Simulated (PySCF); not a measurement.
C$_{3}$H$_{9}$B, singlet, geometry from GFN2-xTB, with bond 10-5 at 2.4 times its length. Base run: CASSCF(6,6)/6-31G (PySCF).

The PySCF input:
```python
from pyscf import gto, scf, mcscf
import numpy

mol = gto.Mole()
mol.atom = '''
    B    -0.64668672    1.45313392    0.36023353
    H    -1.25731287    1.58918958    1.34770566
    H    -0.35411262    2.39244251   -0.27109554
    C    -0.28895741    0.01035063   -0.15608601
    C    -0.18683200   -1.06531089    0.93228006
    C     0.93451047   -0.06805516   -1.07749630
    H    -1.16697782   -0.24674461   -0.77354341
    H    -0.06641992   -2.05424012    0.49170830
    H     0.67348133   -0.87296791    1.57010154
    H    -2.32543466   -1.08180374    2.42655064
    H     0.84814390    0.64074134   -1.89717530
    H     1.04270993   -1.06784557   -1.49617945
    H     1.83951171    0.16403060   -0.51976874
'''
mol.basis = '6-31g'
mol.verbose = 3
mol.build()

mf = scf.RHF(mol)
mf.kernel()
mc = mcscf.CASSCF(mf, 6, 6)
mc.fix_spin_(ss=0.0)
mc.kernel()
occ = numpy.linalg.eigvalsh(mc.fcisolver.make_rdm1(mc.ci, mc.ncas, mc.nelecas))[::-1]
ss = mc.fcisolver.spin_square(mc.ci, mc.ncas, mc.nelecas)[0]
print('natural occupations', occ.round(4), ' <S^2>', round(ss, 4))
```

Each row names what was changed in the base input (with any setting that the change needs).

| change | ΔE vs base (kcal/mol) | natural occupations | <S^2> of the state | core-seconds (rough) |
|---|---|---|---|---|
| base | 0.000 | 1.98 1.98 1.49 0.51 0.02 0.02 | 0.00 | 6 |
| correction = SC-NEVPT2 | -174.8 | 1.98 1.98 1.49 0.51 0.02 0.02 | 0.00 | 7 |
| active space = 2 electrons, 4 orbitals | … | … | 0.00 | 6 |
| orbitals = fixed (CASCI); correction = SC-NEVPT2 | -171.0 | 2.00 2.00 1.56 0.44 0.00 0.00 | 0.00 | 1 |
| active space = 8 electrons, 8 orbitals | -14.54 | 1.98 1.98 1.98 1.49 0.51 0.02 0.02 0.02 | 0.00 | 7 |
| orbitals = fixed (CASCI) | … | 2.00 2.00 1.56 0.44 0.00 0.00 | 0.00 | 1 |
| active space = 8 electrons, 9 orbitals | … | … | 0.00 | 20 |
| start = MP2 natural orbitals | -1.70 | 1.98 1.98 1.48 0.52 0.02 0.02 | 0.00 | 6 |
| fix_spin_ = off | 0.000 | 1.98 1.98 1.49 0.51 0.02 0.02 | 0.00 | 7 |
| conv_tol = 1e-5 | 0.000 | 1.98 1.98 1.49 0.51 0.02 0.02 | 0.00 | 5 |
| solver = newton | 0.000 | 1.98 1.98 1.49 0.51 0.02 0.02 | 0.00 | 7 |

Problem. Some entries are withheld; supply them.

Solution. 
- active space = 2 electrons, 4 orbitals, ΔE vs base (kcal/mol): 20.39
- active space = 2 electrons, 4 orbitals, natural occupations: 1.48 0.52 0.00 0.00
- orbitals = fixed (CASCI), ΔE vs base (kcal/mol): 33.18
- active space = 8 electrons, 9 orbitals, ΔE vs base (kcal/mol): -19.57
- active space = 8 electrons, 9 orbitals, natural occupations: 1.98 1.98 1.97 1.49 0.51 0.02 0.02 0.02 0.01

Active orbitals are taken around the Fermi level unless the row says otherwise; CASSCF can end in different local minima, and two programs can end on different orbitals. State-averaged rows give the lowest state.
